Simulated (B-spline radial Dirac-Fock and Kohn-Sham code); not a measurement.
## Compton profile of Fr³¹⁺

System: Fr³¹⁺ in the configuration [Kr] 4d10 4f10.

These are calculated numbers from a radial finite-basis atomic code; the model is the impulse approximation on Dirac-Fock densities. pz is in atomic units of momentum; subshell profiles are per electron, for a selection of subshells; open shells are spread over both j values by their weights.

| pz | J total | J 2s1/2 | J 2p1/2 | J 4p3/2 | J 4f7/2 |
| --- | --- | --- | --- | --- | --- |
| 0 | 2.622 | 0.0289 | 0.0140 | 0.0828 | 0.0482 |
| 0.5 | 2.617 | 0.0289 | 0.0140 | 0.0828 | 0.0482 |
| 0.6 | 2.614 | 0.0289 | 0.0140 | 0.0828 | 0.0482 |
| 0.8 | 2.608 | 0.0289 | 0.0140 | 0.0828 | 0.0482 |
| 1 | 2.600 | 0.0288 | 0.0140 | 0.0826 | 0.0482 |
| 1.2 | 2.590 | 0.0288 | 0.0140 | 0.0824 | 0.0482 |
| 1.4 | 2.577 | 0.0287 | 0.0140 | 0.0821 | 0.0482 |
| 1.6 | 2.563 | 0.0287 | 0.0140 | 0.0817 | 0.0482 |
| 1.8 | 2.547 | 0.0286 | 0.0140 | 0.0810 | 0.0482 |
| 2 | 2.529 | 0.0285 | 0.0140 | 0.0802 | 0.0482 |
| 2.5 | 2.474 | 0.0283 | 0.0140 | 0.0771 | 0.0482 |
| 3 | 2.405 | 0.0280 | 0.0140 | 0.0724 | 0.0481 |
| 4 | 2.226 | 0.0273 | 0.0140 | 0.0586 | 0.0476 |
| 5 | 2.001 | 0.0265 | 0.0140 | 0.0420 | 0.0460 |
| 7 | 1.505 | 0.0244 | 0.0139 | 0.0162 | 0.0385 |
| 10 | 0.9300 | 0.0205 | 0.0137 | 0.00650 | 0.0221 |
| 15 | 0.4781 | 0.0136 | 0.0129 | 0.00467 | 0.00595 |
| 20 | 0.2757 | 0.00788 | 0.0115 | 0.00138 | 0.00144 |
| 30 | 0.1101 | 0.00209 | 0.00768 | 0.000427 | 9.91e-05 |
| 40 | 0.05235 | 0.000804 | 0.00446 | 0.000328 | 9.78e-06 |
| 60 | 0.01704 | 0.000677 | 0.00133 | 8.19e-05 | < 1e-6 |
| 100 | 0.003871 | 0.000291 | 0.000157 | 5.27e-06 | < 1e-6 |

J(0) = 2.622. The 4d5/2 subshell gives the largest part, 14 %.

Mean momentum ⟨p⟩ by subshell (a.u.): 1s1/2 100, 2s1/2 35.7, 2p1/2 46.6, 2p3/2 38.7, 3s1/2 17.9, 3p1/2 21.3, 3p3/2 19.0, 3d3/2 22.8, 3d5/2 22.1, 4s1/2 9.77, 4p1/2 11.0, 4p3/2 10.1, 4d3/2 11.4, 4d5/2 11.1, 4f5/2 12.2, 4f7/2 12.1.
